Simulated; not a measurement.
Ionisation ladder of thorium, from Th LXV to Th LXX. Each ion is in the ground configuration listed by NIST, and IE = E(next ion) - E(this ion). Method: Dirac Kohn-Sham, LDA (Slater exchange, Perdew-Wang correlation), spin-unpolarised, spherical densities, finite nucleus; open shells fill j = l - 1/2 first; Fermi nuclear charge, rms radius 5.7848 fm; computed with a radial shooting solver on a logarithmic mesh with Libxc functionals.

| species | configuration | E (hartree) | IE, Delta-SCF (eV) | -e(HOMO) (eV) | HOMO | <r> HOMO (bohr) | IE, NIST (eV) | kind | error (eV) |
|---|---|---|---|---|---|---|---|---|---|
| Th LXV | [Ar] 3d8 | -22640.7183 | 7308.4 | 7224.3 | 3d5/2 | 0.138 | 7299 | theory | +9.4 |
| Th LXVI | [Ar] 3d7 | -22372.1406 | 7477.5 | 7392.7 | 3d5/2 | 0.137 | 7480 | theory | -2.5 |
| Th LXVII | [Ar] 3d6 | -22097.3466 | 7648.1 | 7562.6 | 3d5/2 | 0.136 | 7650 | theory | -1.9 |
| Th LXVIII | [Ar] 3d5 | -21816.2849 | 7820.0 | 7733.8 | 3d5/2 | 0.135 | 7810 | theory | +10.0 |
| Th LXIX | [Ar] 3d4 | -21528.9049 | 8186.7 | 8096.9 | 3d3/2 | 0.130 | 8180 | theory | +6.7 |
| Th LXX | [Ar] 3d3 | -21228.0491 | 8367.2 | 8276.7 | 3d3/2 | 0.129 | 8350 | theory | +17.2 |

Reference values: NIST Atomic Spectra Database (exp. = measured, semi-emp. = semi-empirical, theory = theoretical value adopted there). The ionisation energy per charge of the ion left behind rises most, in proportion, at Th LXIX ([Ar] 3d4), from 115.00 to 118.65 eV. Spin polarisation and multiplet splitting are left out, so open shells lie too high by an amount that depends on their filling.

Beside tabulated values, note that spin-unpolarised runs miss the spin-polarisation part of the exchange energy of open shells.

Cost: 7 timed runs behind this needed 0.06 to 4.1 s of wall time each (median 0.06 s), on one thread (processor not recorded).
